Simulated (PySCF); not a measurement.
PySCF job for BH6P3, SMILES PB(P)P, PBE/def2-TZVP. Geometry: PBE-D3(BJ)/def2-SVP. Other conformers were not sampled.

```python
import numpy as np
from pyscf import gto, scf, dft, lo
from pyscf.data import radii
from pyscf.prop.polarizability import rks as pol

mol = gto.M(
    atom='''
    B     0.04146544   -0.01438688   -0.00000000
    P     0.12550907    1.88552347   -0.00000014
    H    -0.76772046    2.21002643    1.07658816
    H    -0.76772045    2.21002627   -1.07658848
    P    -0.12026535   -0.95080267    1.65012268
    H     0.64395124   -0.08701626    2.50403043
    H     0.88276787   -1.96642673    1.49404531
    P    -0.12026535   -0.95080292   -1.65012254
    H     0.88276787   -1.96642695   -1.49404501
    H     0.64395125   -0.08701663   -2.50403042
    ''',
    basis='def2-TZVP',
    charge=0,
    spin=0,
    symmetry=True,
    max_memory=1600,
    verbose=4,
)
mf = dft.RKS(mol, xc='pbe').density_fit(auxbasis='def2-universal-jkfit')
mf.grids.level = 3
mf.conv_tol = 1e-10
mf.max_cycle = 100
mf.kernel()
mf.analyze()

# [left out here: the lines that compute and print the populations, bond orders and multipoles]
```

Output:

```
PySCF version 2.14.0

[INPUT] verbose = 4
[INPUT] num. atoms = 10
[INPUT] num. electrons = 56
[INPUT] charge = 0
[INPUT] spin (= nelec alpha-beta = 2S) = 0
[INPUT] symmetry True subgroup None
[INPUT] Mole.unit = angstrom
[INPUT] Symbol           X                Y                Z      unit          X                Y                Z       unit  Magmom
[INPUT]  1 B      0.041465440000  -0.014386880000   0.000000000000 AA    0.078358325235  -0.027187262987   0.000000000000 Bohr   0.0
[INPUT]  2 P      0.125509070000   1.885523470000  -0.000000140000 AA    0.237177768449   3.563122959740  -0.000000264562 Bohr   0.0
[INPUT]  3 H     -0.767720460000   2.210026430000   1.076588160000 AA   -1.450781409625   4.176344680750   2.034456771349 Bohr   0.0
[INPUT]  4 H     -0.767720450000   2.210026270000  -1.076588480000 AA   -1.450781390728   4.176344378394  -2.034457376062 Bohr   0.0
[INPUT]  5 P     -0.120265350000  -0.950802670000   1.650122680000 AA   -0.227268573775  -1.796756644805   3.118279937133 Bohr   0.0
[INPUT]  6 H      0.643951240000  -0.087016260000   2.504030430000 AA    1.216891481174  -0.164436899784   4.731931720277 Bohr   0.0
[INPUT]  7 H      0.882767870000  -1.966426730000   1.494045310000 AA    1.668189505866  -3.716007963724   2.823336453591 Bohr   0.0
[INPUT]  8 P     -0.120265350000  -0.950802920000  -1.650122540000 AA   -0.227268573775  -1.796757117237  -3.118279672572 Bohr   0.0
[INPUT]  9 H      0.882767870000  -1.966426950000  -1.494045010000 AA    1.668189505866  -3.716008379464  -2.823335886673 Bohr   0.0
[INPUT] 10 H      0.643951250000  -0.087016630000  -2.504030420000 AA    1.216891500071  -0.164437598983  -4.731931701380 Bohr   0.0

nuclear repulsion = 238.157942213694
point group symmetry = Cs
symmetry origin: [ 2.36215768e-09 -2.36215759e-09 -3.37451242e-10]
symmetry axis x: [ 1.00000000e+00 -1.72399907e-09  3.61621088e-10]
symmetry axis y: [-1.72399911e-09 -1.00000000e+00  1.18672270e-07]
[...]
MO #128 (A" #56), energy= 1.82799168055366 occ= 0
MO #129 (A' #73), energy= 1.83290841898632 occ= 0
MO #130 (A' #74), energy= 1.85374409725544 occ= 0
MO #131 (A" #57), energy= 1.85924489980074 occ= 0
MO #132 (A' #75), energy= 1.86261818949544 occ= 0
MO #133 (A' #76), energy= 1.94558014754491 occ= 0
MO #134 (A' #77), energy= 1.97045271495358 occ= 0
MO #135 (A" #58), energy= 1.97516042781363 occ= 0
MO #136 (A" #59), energy= 1.99122275978351 occ= 0
MO #137 (A' #78), energy= 2.00271776731911 occ= 0
MO #138 (A" #60), energy= 2.03158991104021 occ= 0
MO #139 (A' #79), energy= 2.04996285162311 occ= 0
MO #140 (A" #61), energy= 2.08571632557685 occ= 0
MO #141 (A' #80), energy= 2.09717674685133 occ= 0
MO #142 (A' #81), energy= 2.12202480484822 occ= 0
MO #143 (A" #62), energy= 2.14630384791217 occ= 0
MO #144 (A' #82), energy= 2.21921881541611 occ= 0
MO #145 (A' #83), energy= 2.24825616114049 occ= 0
MO #146 (A" #63), energy= 2.28606908333227 occ= 0
MO #147 (A' #84), energy= 2.30920396694733 occ= 0
MO #148 (A" #64), energy= 2.32667011192941 occ= 0
MO #149 (A" #65), energy= 2.35961811238955 occ= 0
MO #150 (A' #85), energy= 2.36969495476251 occ= 0
MO #151 (A' #86), energy= 2.38023466045323 occ= 0
MO #152 (A" #66), energy= 2.39694404337264 occ= 0
MO #153 (A' #87), energy= 2.50370912561674 occ= 0
MO #154 (A' #88), energy= 2.55326644345015 occ= 0
MO #155 (A" #67), energy= 2.5787590117458 occ= 0
MO #156 (A' #89), energy= 2.57880825605841 occ= 0
MO #157 (A" #68), energy= 2.58728388772308 occ= 0
MO #158 (A' #90), energy= 2.59709006850263 occ= 0
MO #159 (A' #91), energy= 2.69244740974539 occ= 0
MO #160 (A" #69), energy= 2.70521477972178 occ= 0
MO #161 (A" #70), energy= 2.75646893317339 occ= 0
MO #162 (A' #92), energy= 2.7637356595507 occ= 0
MO #163 (A" #71), energy= 2.79337174155726 occ= 0
MO #164 (A' #93), energy= 2.79962975962321 occ= 0
MO #165 (A" #72), energy= 2.83862424148094 occ= 0
MO #166 (A" #73), energy= 7.1715581217604 occ= 0
MO #167 (A' #94), energy= 7.18395497711527 occ= 0
MO #168 (A" #74), energy= 7.19996482968963 occ= 0
MO #169 (A' #95), energy= 7.20338423350155 occ= 0
MO #170 (A' #96), energy= 7.3117706987225 occ= 0
MO #171 (A" #75), energy= 7.31969548550169 occ= 0
MO #172 (A' #97), energy= 7.48613510053474 occ= 0
MO #173 (A" #76), energy= 7.4919031019198 occ= 0
MO #174 (A' #98), energy= 7.64302244071426 occ= 0
MO #175 (A' #99), energy= 13.6489702485987 occ= 0
MO #176 (A' #100), energy= 14.2392661700149 occ= 0
MO #177 (A' #101), energy= 14.5269969115978 occ= 0
MO #178 (A" #77), energy= 14.5533380618028 occ= 0
 ** Mulliken pop on meta-lowdin orthogonal AOs  **
 ** Mulliken pop  **
pop of  0 B 1s            1.99963
pop of  0 B 2s            0.93413
pop of  0 B 3s            0.00331
pop of  0 B 4s            0.00031
pop of  0 B 5s            0.00008
pop of  0 B 2px           0.47743
pop of  0 B 2py           0.92423
pop of  0 B 2pz           0.92429
pop of  0 B 3px           0.00190
pop of  0 B 3py           0.00362
pop of  0 B 3pz           0.00366
pop of  0 B 4px           0.00028
pop of  0 B 4py           0.00050
pop of  0 B 4pz           0.00043
pop of  0 B 3dxy          0.00150
pop of  0 B 3dyz          0.00090
pop of  0 B 3dz^2         0.00134
pop of  0 B 3dxz          0.00153
pop of  0 B 3dx2-y2       0.00254
pop of  0 B 4dxy          0.00022
pop of  0 B 4dyz          0.00048
pop of  0 B 4dz^2         0.00031
pop of  0 B 4dxz          0.00028
pop of  0 B 4dx2-y2       0.00020
pop of  0 B 4f-3          0.00104
pop of  0 B 4f-2          0.00017
pop of  0 B 4f-1          0.00151
pop of  0 B 4f+0          0.00041
pop of  0 B 4f+1          0.00043
pop of  0 B 4f+2          0.00061
pop of  0 B 4f+3          0.00048
pop of  1 P 1s            1.99996
pop of  1 P 2s            1.99743
pop of  1 P 3s            1.52064
pop of  1 P 4s            0.00398
pop of  1 P 5s            0.00026
pop of  1 P 2px           1.99979
pop of  1 P 2py           1.99977
pop of  1 P 2pz           1.99975
pop of  1 P 3px           1.35701
pop of  1 P 3py           1.09281
pop of  1 P 3pz           0.94051
pop of  1 P 4px           0.00320
pop of  1 P 4py           0.00547
pop of  1 P 4pz           0.00798
pop of  1 P 5px           0.00023
pop of  1 P 5py           0.00097
pop of  1 P 5pz           0.00070
pop of  1 P 6px           0.00016
pop of  1 P 6py           0.00022
pop of  1 P 6pz           0.00013
pop of  1 P 3dxy          0.00325
pop of  1 P 3dyz          0.00181
pop of  1 P 3dz^2         0.00225
pop of  1 P 3dxz          0.01078
pop of  1 P 3dx2-y2       0.00566
pop of  1 P 4dxy          0.00019
pop of  1 P 4dyz          0.00122
pop of  1 P 4dz^2         0.00050
pop of  1 P 4dxz          0.00133
pop of  1 P 4dx2-y2       0.00046
pop of  1 P 4f-3          0.00050
pop of  1 P 4f-2          0.00008
pop of  1 P 4f-1          0.00029
pop of  1 P 4f+0          0.00001
pop of  1 P 4f+1          0.00072
pop of  1 P 4f+2          0.00006
pop of  1 P 4f+3          0.00007
pop of  2 H 1s            0.96078
pop of  2 H 2s            0.00511
pop of  2 H 3s            0.00104
pop of  2 H 2px           0.00170
pop of  2 H 2py           0.00042
pop of  2 H 2pz           0.00182
pop of  3 H 1s            0.96078
pop of  3 H 2s            0.00511
pop of  3 H 3s            0.00104
pop of  3 H 2px           0.00170
pop of  3 H 2py           0.00042
pop of  3 H 2pz           0.00182
pop of  4 P 1s            1.99996
pop of  4 P 2s            1.99746
pop of  4 P 3s            1.52078
pop of  4 P 4s            0.00387
pop of  4 P 5s            0.00026
pop of  4 P 2px           1.99979
pop of  4 P 2py           1.99975
pop of  4 P 2pz           1.99977
pop of  4 P 3px           1.36332
pop of  4 P 3py           0.99158
pop of  4 P 3pz           1.04018
pop of  4 P 4px           0.00295
pop of  4 P 4py           0.00738
pop of  4 P 4pz           0.00669
pop of  4 P 5px           0.00022
pop of  4 P 5py           0.00074
pop of  4 P 5pz           0.00091
pop of  4 P 6px           0.00016
pop of  4 P 6py           0.00016
pop of  4 P 6pz           0.00021
pop of  4 P 3dxy          0.00910
pop of  4 P 3dyz          0.00461
pop of  4 P 3dz^2         0.00390
pop of  4 P 3dxz          0.00417
pop of  4 P 3dx2-y2       0.00153
pop of  4 P 4dxy          0.00114
pop of  4 P 4dyz          0.00110
pop of  4 P 4dz^2         0.00101
pop of  4 P 4dxz          0.00038
pop of  4 P 4dx2-y2       0.00013
pop of  4 P 4f-3          0.00012
pop of  4 P 4f-2          0.00027
pop of  4 P 4f-1          0.00061
pop of  4 P 4f+0          0.00013
pop of  4 P 4f+1          0.00009
pop of  4 P 4f+2          0.00006
pop of  4 P 4f+3          0.00040
pop of  5 H 1s            0.96007
pop of  5 H 2s            0.00491
pop of  5 H 3s            0.00098
pop of  5 H 2px           0.00136
pop of  5 H 2py           0.00125
pop of  5 H 2pz           0.00130
pop of  6 H 1s            0.96043
pop of  6 H 2s            0.00504
pop of  6 H 3s            0.00105
pop of  6 H 2px           0.00204
pop of  6 H 2py           0.00162
pop of  6 H 2pz           0.00025
pop of  7 P 1s            1.99996
pop of  7 P 2s            1.99746
pop of  7 P 3s            1.52078
pop of  7 P 4s            0.00387
pop of  7 P 5s            0.00026
pop of  7 P 2px           1.99979
pop of  7 P 2py           1.99975
pop of  7 P 2pz           1.99977
pop of  7 P 3px           1.36332
pop of  7 P 3py           0.99158
pop of  7 P 3pz           1.04018
pop of  7 P 4px           0.00295
pop of  7 P 4py           0.00738
pop of  7 P 4pz           0.00669
pop of  7 P 5px           0.00022
pop of  7 P 5py           0.00074
pop of  7 P 5pz           0.00091
pop of  7 P 6px           0.00016
pop of  7 P 6py           0.00016
pop of  7 P 6pz           0.00021
pop of  7 P 3dxy          0.00910
pop of  7 P 3dyz          0.00461
pop of  7 P 3dz^2         0.00390
pop of  7 P 3dxz          0.00417
pop of  7 P 3dx2-y2       0.00153
pop of  7 P 4dxy          0.00114
pop of  7 P 4dyz          0.00110
pop of  7 P 4dz^2         0.00101
pop of  7 P 4dxz          0.00038
pop of  7 P 4dx2-y2       0.00013
pop of  7 P 4f-3          0.00012
pop of  7 P 4f-2          0.00027
pop of  7 P 4f-1          0.00061
pop of  7 P 4f+0          0.00013
pop of  7 P 4f+1          0.00009
pop of  7 P 4f+2          0.00006
pop of  7 P 4f+3          0.00040
pop of  8 H 1s            0.96043
pop of  8 H 2s            0.00504
pop of  8 H 3s            0.00105
pop of  8 H 2px           0.00204
pop of  8 H 2py           0.00162
pop of  8 H 2pz           0.00025
pop of  9 H 1s            0.96007
pop of  9 H 2s            0.00491
pop of  9 H 3s            0.00098
pop of  9 H 2px           0.00136
pop of  9 H 2py           0.00125
pop of  9 H 2pz           0.00130
 [note: PySCF takes these on meta-Lowdin orbitals]
 ** Mulliken atomic charges  **
charge of    0B =     -0.28778
charge of    1P =      0.03989
charge of    2H =      0.02913
charge of    3H =      0.02913
charge of    4P =      0.03513
charge of    5H =      0.03013
charge of    6H =      0.02956
charge of    7P =      0.03513
charge of    8H =      0.02956
charge of    9H =      0.03013
Dipole moment(X, Y, Z, Debye):  0.57596,  0.09793, -0.00000
Mulliken charges [ 0.1675 -0.2058  0.0761  0.0761 -0.2065  0.0748  0.0747 -0.2065  0.0747
  0.0748] spin [0. 0. 0. 0. 0. 0. 0. 0. 0. 0.]
lowdin charges [-1.2229  0.3248  0.0424  0.0424  0.3217  0.0434  0.0416  0.3217  0.0416
  0.0434] spin [0. 0. 0. 0. 0. 0. 0. 0. 0. 0.]
meta_lowdin charges [-0.2878  0.0399  0.0291  0.0291  0.0351  0.0301  0.0296  0.0351  0.0296
  0.0301] spin [0. 0. 0. 0. 0. 0. 0. 0. 0. 0.]
IAO charges [-0.3858  0.1222  0.0043  0.0043  0.1177  0.0051  0.0047  0.1177  0.0047
  0.0051] spin [0. 0. 0. 0. 0. 0. 0. 0. 0. 0.]
bond order B1-P2: Mayer 1.165, Wiberg (Lowdin) 1.612
bond order B1-H3: Mayer 0.012, Wiberg (Lowdin) 0.106
bond order P2-H3: Mayer 0.931, Wiberg (Lowdin) 0.925
bond order B1-H4: Mayer 0.012, Wiberg (Lowdin) 0.106
bond order P2-H4: Mayer 0.931, Wiberg (Lowdin) 0.925
bond order B1-P5: Mayer 1.162, Wiberg (Lowdin) 1.615
bond order P2-P5: Mayer 0.062, Wiberg (Lowdin) 0.168
bond order B1-H6: Mayer 0.012, Wiberg (Lowdin) 0.109
bond order P5-H6: Mayer 0.936, Wiberg (Lowdin) 0.924
bond order B1-H7: Mayer 0.017, Wiberg (Lowdin) 0.105
bond order P5-H7: Mayer 0.930, Wiberg (Lowdin) 0.927
bond order B1-P8: Mayer 1.162, Wiberg (Lowdin) 1.615
bond order P2-P8: Mayer 0.062, Wiberg (Lowdin) 0.168
bond order P5-P8: Mayer 0.048, Wiberg (Lowdin) 0.147
bond order B1-H9: Mayer 0.017, Wiberg (Lowdin) 0.105
bond order P8-H9: Mayer 0.930, Wiberg (Lowdin) 0.927
bond order B1-H10: Mayer 0.012, Wiberg (Lowdin) 0.109
bond order P8-H10: Mayer 0.936, Wiberg (Lowdin) 0.924
dipole / D [ 0.576   0.0979 -0.    ] traceless quadrupole (Buckingham) / D A [[-2.6385 -6.0224  0.    ]
 [-6.0224  0.9349  0.    ]
 [ 0.      0.      1.7036]]
ESP charges [ 0.0802 -0.2871  0.123   0.123  -0.2127  0.1023  0.0908 -0.2127  0.0908
  0.1023]
Isotropic polarizability 101.914161713
Polarizability anisotropy 45.6380136521
```

The run converged.

Cost: around 70 core-seconds (rough).
